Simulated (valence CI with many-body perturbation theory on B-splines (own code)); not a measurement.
**Mc34+ in brief**

Computed by valence CI with perturbative core correlation (CI+MBPT): three valence electrons over a frozen Dirac-Fock core [Xe] 4f14 5d10, a basis of 7 s, 7 p, 7 d, 7 f, 4 g, 2 h functions for each j, with the one-electron correlation potential Σ1, the two-electron term Σ2, the three-electron term Σ3, Breit, model QED; selected CI, second order for the rest, scaled by the run's own slope (own B-spline code, finite nucleus).

The last digits are not significant, and no measured levels were compared; by estimate large intervals hold to a few tenths of a per cent, small ones and those within an open d or f shell to about a per cent. Excitations out of the core, of the other parity, are not computed and may begin above about 173 eV (a cautious bound); beyond it only levels of the ground parity were kept, without lifetimes. The start configuration was taken from a lighter ion of the sequence.

Levels are named by their leading jj configuration (3d3/2^4 stands for four electrons in 3d with j = 3/2), which in mixed levels can hold well under half, so a name can repeat and another be missing.

Rates and lifetimes use the calculated energies. Strong lines usually hold to 10 to 20 %, long lifetimes can be off by a factor of two.

**Question.** What is the ground level?

**Answer.** (5f5/2^3) J=9/2, composition 59 % 5f3 4I° + 33 % 5f3 2H° + 6 % 5f3 2G°, g = 0.815.

**Question.** Name the longest-lived excited levels whose lifetime is computed, and their main decay.

**Answer.** (5f5/2^3) J=5/2 at 47841 cm⁻¹ lives 205 ms, mostly by M1 to (5f5/2^3) J=3/2; (5f5/2^2 5f7/2) J=15/2 at 119620 cm⁻¹ lives 40.4 ms, mostly by M1 to (5f5/2^2 5f7/2) J=13/2; (5f5/2^2 5f7/2) J=13/2 at 105090 cm⁻¹ lives 3.49 ms, mostly by M1 to (5f5/2^2 5f7/2) J=11/2. The lifetime of (5f5/2^3) J=3/2 is too uncertain to give, and may be longer.

**Question.** Where does the other parity begin?

**Answer.** At (5f5/2^2 6s) J=7/2, 191330 cm⁻¹.

**Question.** How well does LS coupling describe the low levels?

**Answer.** Among the lowest 20 levels the leading LS term, summed over configurations, holds 50 % on average. For single configurations the figures are 50 % in LS and 95 % in jj coupling. Terms mix most in the J = 9/2 level at 93937 cm⁻¹, where the leading one holds 35 %.

**Question.** What is the ionisation energy?

**Answer.** 1024.4 eV.

Time and hardware: the calculation behind this took 96 s (wall time) on one thread of Intel Xeon at 2.3 GHz. The host was shared with other jobs, which can slow a run.
